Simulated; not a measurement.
Input:

Input:
```yaml
crystal:
  periodic: [false, false, false]
  atoms:
    - {symbol: Ge, position_ang: [0.01490925, -0.00173331, -0.04323745]}
    - {symbol: H, position_ang: [-1.12847948, -1.21083991, -0.61054052]}
    - {symbol: H, position_ang: [0.45515795, -0.83933470, 1.23571956]}
    - {symbol: H, position_ang: [-1.09840494, 0.91411704, 0.62972293]}
    - {symbol: H, position_ang: [1.29463033, 1.19152362, 0.12869629]}
basis:
  gaussian:
    orbitals: def2-TZVPD
hamiltonian:
  xc: {name: BHLYP}
total_charge: -1
magnetization: {spin_polarized: true, initial_magnetization: 1}
output: {forces: true}
```

What final total energy does it print?

-2079.30962 Eh (BHLYP/def2-TZVPD). The basis has 90 functions.
